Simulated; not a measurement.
Stretching the Br1–H2 bond in HBr (multiplicity 1 held). Energies count from the point at 1.425 Å.


R- and RO- levels are restricted; in cc, def2 and unpolarised 6-31G sets they are followed outwards from rest. Active spaces are followed from rest. Levels need not reach the same state.

Cores are frozen in the correlated methods. Filled d and f shells under p-block atoms count as core.

Programs: an electronic-structure code (Gaussian orbitals). Values without a source in brackets are computed.

R-PBE/cc-pVTZ gives 126.50 kcal/mol for the energy at R = 5.699 Å.

Q: Predict the shift from PBE, with its sign, for: R-r2SCAN/cc-pVTZ, R-B3LYP/cc-pVTZ, R-wB97X-V/cc-pVTZ, R-MP2/cc-pVTZ, R-CCSD(T)/cc-pVTZ, SC-NEVPT2 on CASSCF(8,5)/cc-pVTZ, FIC-MRCISD+Q on CASSCF(8,5)/cc-pVTZ.

A: R-r2SCAN/cc-pVTZ 9.43; R-B3LYP/cc-pVTZ 12.66; R-wB97X-V/cc-pVTZ 53.15; R-MP2/cc-pVTZ -52.43; R-CCSD(T)/cc-pVTZ -47.00; SC-NEVPT2 on CASSCF(8,5)/cc-pVTZ -36.39; FIC-MRCISD+Q on CASSCF(8,5)/cc-pVTZ -35.85 kcal/mol. 3 of 7 lie above PBE; the widest gap is to R-wB97X-V/cc-pVTZ. At this distance restricted CCSD(T), like restricted MP2, has turned over and lies below both multireference levels, which is a failure of the method on a closed-shell reference and not the bond's true energy.

Doubts at one or more of the structures used: a restricted determinant that unrestricted orbitals would lower (R-PBE/cc-pVTZ, R-r2SCAN/cc-pVTZ, R-B3LYP/cc-pVTZ, R-wB97X-V/cc-pVTZ, R-MP2/cc-pVTZ, R-CCSD(T)/cc-pVTZ); other coupled-cluster roots lie near (R-CCSD(T)/cc-pVTZ); T1 above 0.05 (R-CCSD(T)/cc-pVTZ).

The program is a code for electronic structure.
